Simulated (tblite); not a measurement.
Computed with GFN2-xTB (tblite): harmonic, unscaled wavenumbers at the GFN2-xTB geometry, gas phase. Against measured fundamentals such values can be off by several per cent, at times by over 20. Modes of hydrogen on silicon and sulfur can be 10 to 20 % off. One conformer each. Thermal functions are those of the rigid rotor and harmonic oscillator, without mixing of conformers.

Question: Order these by their zero-point energy, highest first (kcal/mol).
A. `C=C(C=O)[SiH2]S`
B. `C=CC[N+](=C)CC`
C. `FC[C@@H]1CO[C@@H]1C(F)F`
D. `C#C/C=C(/C)C=C`
E. `C[C@@H]1N[Si@H](N[SiH3])O[SiH2]1`
F. `O=Cc1nnco1`
G. `C#C[C@H]1C[SiH2]C1=O`

Answer: B (104.8), E (88.1), D (75.1), C (73.4), G (54.5), A (47.3), F (33.7).

```json
{"SMILES": "C=CC[N+](=C)CC", "atoms": "19", "mass (u)": "98.10", "symmetry number": "1", "modes under 300 cm⁻¹": "5", "ZPE (kcal/mol)": "104.8", "S translation (cal/(mol K))": "39.7", "S rotation": "27.9", "S vibration": "23.5", "S": "91.1", "Cp": "33.0"}
{"SMILES": "C[C@@H]1N[Si@H](N[SiH3])O[SiH2]1", "atoms": "20", "mass (u)": "164.03", "symmetry number": "1", "modes under 300 cm⁻¹": "10", "ZPE (kcal/mol)": "88.1", "S translation (cal/(mol K))": "41.2", "S rotation": "30.2", "S vibration": "41.1", "S": "112.5", "Cp": "48.3"}
{"SMILES": "C#C/C=C(/C)C=C", "atoms": "15", "mass (u)": "92.06", "symmetry number": "1", "modes under 300 cm⁻¹": "5", "ZPE (kcal/mol)": "75.1", "S translation (cal/(mol K))": "39.5", "S rotation": "27.8", "S vibration": "19.7", "S": "87.0", "Cp": "31.6"}
{"SMILES": "FC[C@@H]1CO[C@@H]1C(F)F", "atoms": "16", "mass (u)": "140.04", "symmetry number": "1", "modes under 300 cm⁻¹": "6", "ZPE (kcal/mol)": "73.4", "S translation (cal/(mol K))": "40.7", "S rotation": "29.2", "S vibration": "24.2", "S": "94.1", "Cp": "32.5"}
{"SMILES": "C#C[C@H]1C[SiH2]C1=O", "atoms": "13", "mass (u)": "110.02", "symmetry number": "1", "modes under 300 cm⁻¹": "4", "ZPE (kcal/mol)": "54.5", "S translation (cal/(mol K))": "40.0", "S rotation": "28.0", "S vibration": "20.9", "S": "89.0", "Cp": "32.0"}
{"SMILES": "C=C(C=O)[SiH2]S", "atoms": "12", "mass (u)": "117.99", "symmetry number": "1", "modes under 300 cm⁻¹": "5", "ZPE (kcal/mol)": "47.3", "S translation (cal/(mol K))": "40.2", "S rotation": "28.2", "S vibration": "23.3", "S": "91.8", "Cp": "31.7"}
{"SMILES": "O=Cc1nnco1", "atoms": "9", "mass (u)": "98.01", "symmetry number": "1", "modes under 300 cm⁻¹": "3", "ZPE (kcal/mol)": "33.7", "S translation (cal/(mol K))": "39.7", "S rotation": "26.6", "S vibration": "9.7", "S": "76.0", "Cp": "20.4"}
```

Entropies and Cp are for 298.15 K and 1 bar.

Cost: 6 of the runs behind this (GFN2-xTB harmonic vibrations; inputs of 9 to 20 atoms) needed 0.12 to 0.88 s of wall time each (median 0.49 s), on one thread of various Arm Neoverse and Intel Xeon processors. The hosts were shared with other jobs, which can slow a run.
